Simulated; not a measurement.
Species: Db9+. Configuration: [Rn] 5f10.

Calculated with a radial shooting solver on a logarithmic mesh with Libxc functionals: non-relativistic Kohn-Sham, TPSS, spin-polarised, spherical densities, point nucleus; open shells are filled with parallel spins first (spin-orbit coupling, left out, can overturn this in heavy ions); meta-GGA in the generalised Kohn-Sham scheme; relativity is left out, which matters for an element this heavy.

Energy parts (eV):
| part | energy |
|---|---|
| total | -955274.57 |
| kinetic | 955115.58 |
| electron-nucleus | -2251973.47 |
| Hartree | 356121.44 |
| exchange-correlation | -14538.12 |

Orbitals (lengths in bohr, moments of r in powers of bohr; <r^-3> diverges for s and p1/2):
orbital  occ.  eigenvalue (eV)   <1/r>  <r^-3>       <r^4>
1s down     1        -132401.3   104.5       -   1.921e-07
1s up       1        -132401.3   104.5       -   1.921e-07
2s up       1        -23710.84   24.91       -  0.00002943
2s down     1        -23710.77   24.91       -  0.00002943
2p up       3        -23041.50   24.96   42500  0.00001811
2p down     3        -23041.46   24.96   42500  0.00001811
3s up       1        -6355.484   9.928       -   0.0009078
3s down     1        -6354.269   9.928       -   0.0009078
3p up       3        -6019.314   9.898    9897   0.0007773
3p down     3        -6018.202   9.899    9898   0.0007772
3d up       5        -5393.229   9.864    1828   0.0004825
3d down     5        -5392.403   9.865    1828   0.0004824
4s up       1        -1830.471   4.622       -     0.01587
4s down     1        -1830.164   4.622       -     0.01586
4p up       3        -1667.868   4.552    2731     0.01588
4p down     3        -1667.496   4.552    2731     0.01586
4d up       5        -1363.625   4.420   471.7     0.01540
4d down     5        -1363.090   4.420   471.6     0.01537
4f up       7        -937.4266   4.228   130.5     0.01312
4f down     7        -936.4649   4.228   130.5     0.01310
5s up       1        -530.1120   2.245       -      0.2364
5s down     1        -526.7494   2.248       -      0.2359
5p up       3        -461.2103   2.163   736.0      0.2697
5p down     3        -457.7635   2.165   737.9      0.2694
5d up       5        -337.2214   1.987   112.7      0.3681
5d down     5        -333.6533   1.989   112.9      0.3693
5f up       7        -182.2058   1.650   22.72      0.7927
5f down     3        -178.7265   1.646   22.63      0.8140
6s up       1        -178.7031   1.060       -       3.837
6s down     1        -177.1850   1.051       -       3.923
6p up       3        -154.7636  0.9896   165.9       4.986
6p down     3        -153.5125  0.9810   162.0       5.101

The highest occupied level is 6p down at -153.51 eV. Spin moment in Bohr magnetons: 4. The spin density at the nucleus is 0.020 e/bohr^3 (1s 0.006, 2s -0.483, 3s -1.562, 4s -0.239, 5s -2.108, 6s 4.406).

Cost: the calculation behind this took 0.21 s on one thread (processor not recorded).
